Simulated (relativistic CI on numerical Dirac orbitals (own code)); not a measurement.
**Bk24+: q coefficients and field-shift factors**

Method of calculation: Dirac-Coulomb-Breit CI, KLI orbitals optimised for each configuration, derivatives by finite differences, unscaled Slater integrals, QED left out (own radial code, finite nucleus).

CI space (outside the closed core [Kr] 4d10 4f14): 5s2 5p6 5d5, 5s2 5p6 5d4 5f, 5s2 5p4 5d7, 5s2 5p6 5d4 6s, 5s 5p6 5d6, 5s2 5p6 5d3 6s2, 5p6 5d7, 5p6 5d5 6s2. Levels of other configurations are missing.

With x = (α/α₀)² − 1 an excitation energy changes as ω = ω₀ + qx; K = 2q/ω₀ is the relative enhancement. Terms are leading LS components, so labels can repeat. The field-shift factor is F = δν/δ⟨r²⟩ for the transition from the lowest level.

Lowest level 5s2 5p6 5d5 4P_5/2.

| Level | ω₀ (cm⁻¹) | q (cm⁻¹) | K | F (GHz/fm²) |
| --- | --- | --- | --- | --- |
| 5s2 5p6 5d5 6S_5/2 | 92408 | 116100 | 2.51 | 17.2 |
| 5s2 5p6 5d5 4G_7/2 | 118754 | 113800 | 1.92 | 17.3 |
| 5s2 5p6 5d5 4D_3/2 | 119573 | 115100 | 1.92 | 16.3 |
| 5s2 5p6 5d5 2H_11/2 | 125952 | 113600 | 1.8 | 18.4 |
| 5s2 5p6 5d5 4G_9/2 | 133947 | 116200 | 1.73 | 18.2 |
| 5s2 5p6 5d5 2D_5/2 | 138571 | 119300 | 1.72 | 18.6 |
| 5s2 5p6 5d5 4P_1/2 | 142804 | 125000 | 1.75 | 18.2 |
| 5s2 5p6 5d5 2F_7/2 | 148948 | 115900 | 1.56 | 16.8 |
| 5s2 5p6 5d5 2D_3/2 | 177852 | 127600 | 1.43 | 21.3 |
| 5s2 5p6 5d5 6S_5/2 | 207995 | 227600 | 2.19 | 32.7 |
| 5s2 5p6 5d5 4D_7/2 | 226686 | 232400 | 2.05 | 33.5 |
| 5s2 5p6 5d5 2I_11/2 | 232351 | 231000 | 1.99 | 35.1 |
| 5s2 5p6 5d5 4G_9/2 | 234361 | 230900 | 1.97 | 34 |

At this charge energies of transitions that change n are usually good to better than 1 %, and those within a shell (Δn = 0) to a few per cent. Terms inside the open d or f shell come out 10 to 20 % too wide with unscaled integrals.
